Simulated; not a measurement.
All-electron atom: Li2+ in 1s0.75 2s0.25 (fractional occupations, a model configuration).

All-electron calculation, Dirac Kohn-Sham, PBE, spin-unpolarised, spherical densities, point nucleus. Program: a radial shooting solver on a logarithmic mesh with Libxc functionals.

Energy parts (hartree):
part                    energy
total                 -3.59409
kinetic                3.58368
electron-nucleus      -7.23687
Hartree                0.64373
exchange-correlation  -0.58463

Orbitals (lengths in bohr, moments of r in powers of bohr; r(max) is where P^2 peaks):
orbital  occ.  eigenvalue (hartree)   <r^4>   <r^2>  r(max)  small-component weight
1s1/2    0.75              -3.87600  0.2995  0.3419  0.3312                1.19e-04
2s1/2    0.25              -0.79084   53.92   5.703   1.898                2.36e-05

The highest occupied level is 2s1/2 at -21.520 eV. Summed over all electrons, <r^2> = 1.682 bohr^2, which gives a Langevin (diamagnetic) susceptibility term of -1.33 x 10^-6 cm^3/mol. The density falls to 0.001 e/bohr^3 at r = 2.64 bohr.

Run time: the calculation behind this took 0.03 s of wall time on one thread (processor not recorded).
